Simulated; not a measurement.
Values are calculated unless marked as measured or tabulated.
Md4+, 97 electrons, occupied as [Rn] 5f11.

Code: a radial shooting solver on a logarithmic mesh with Libxc functionals. Model: scalar-relativistic Kohn-Sham, PBEsol, spin-polarised, spherical densities, point nucleus; open shells are filled with parallel spins first (spin-orbit coupling, left out, can overturn this in heavy ions).

Energy parts (eV):
| part | energy |
|---|---|
| total | -969880.25 |
| kinetic | 1199333.78 |
| electron-nucleus | -2505426.03 |
| Hartree | 351222.97 |
| exchange-correlation | -15010.97 |

Orbitals (lengths in bohr, moments of r in powers of bohr; r(90%) holds 90 % of the orbital's charge):
orbital  occ.  eigenvalue (eV)      <r>  r(90%)       <r^4>   <1/r>
1s down     1        -146696.2  0.01177  0.0221   1.159e-07   148.1
1s up       1        -146696.2  0.01177  0.0221   1.159e-07   148.1
2s up       1        -28501.73  0.04939  0.0776  0.00001512   34.90
2s down     1        -28501.71  0.04939  0.0776  0.00001512   34.90
2p up       3        -22741.42  0.04752  0.0779  0.00001548   27.26
2p down     3        -22741.40  0.04752  0.0779  0.00001548   27.26
3s up       1        -7438.353   0.1279   0.188   0.0005328   12.70
3s down     1        -7437.875   0.1279   0.188   0.0005328   12.70
3p up       3        -5875.247   0.1346   0.202   0.0006942   10.60
3p down     3        -5874.734   0.1346   0.202   0.0006942   10.60
3d up       5        -4726.022   0.1231   0.190   0.0005443   9.711
3d down     5        -4725.610   0.1231   0.190   0.0005442   9.711
4s up       1        -2028.587   0.2744   0.392     0.01029   5.563
4s down     1        -2028.264   0.2744   0.392     0.01029   5.562
4p up       3        -1520.917   0.3004   0.433     0.01519   4.739
4p down     3        -1520.638   0.3004   0.433     0.01519   4.738
4d up       5        -1083.133   0.3103   0.457     0.01862   4.272
4d down     5        -1082.821   0.3103   0.457     0.01860   4.272
4f up       7        -643.2249   0.2995   0.459     0.01867   3.933
4f down     7        -642.7519   0.2995   0.459     0.01864   3.933
5s up       1        -506.1953   0.5549   0.781      0.1651   2.581
5s down     1        -504.7849   0.5544   0.781      0.1645   2.584
5p up       3        -342.8697   0.6314   0.896      0.2837   2.180
5p down     3        -341.1115   0.6307   0.895      0.2828   2.183
5d up       5        -191.8776   0.7263    1.05      0.5350   1.836
5d down     5        -189.9010   0.7259    1.05      0.5349   1.839
6s up       1        -108.9991    1.195    1.69       3.599   1.116
6s down     1        -107.3902    1.200    1.70       3.666   1.110
6p up       3         -69.1843    1.478    2.11       8.655  0.8756
6p down     3         -68.0665    1.488    2.13       8.909  0.8684
5f up       7         -53.6742   0.9943    1.55       2.593   1.321
5f down     4         -51.7887    1.002    1.57       2.727   1.314

The highest occupied level is 5f down at -51.789 eV. Spin moment in Bohr magnetons: 3. For comparison, the ionisation energy in NIST's Atomic Spectra Database is 54 eV (theoretical). In exact Kohn-Sham theory the highest level is minus the ionisation energy, but local and semilocal functionals leave it too shallow, through self-interaction and a potential that decays too fast; potentials with the right tail come closer.

Cost: the run behind this needed 0.4 s (wall time) on one thread (processor not recorded).
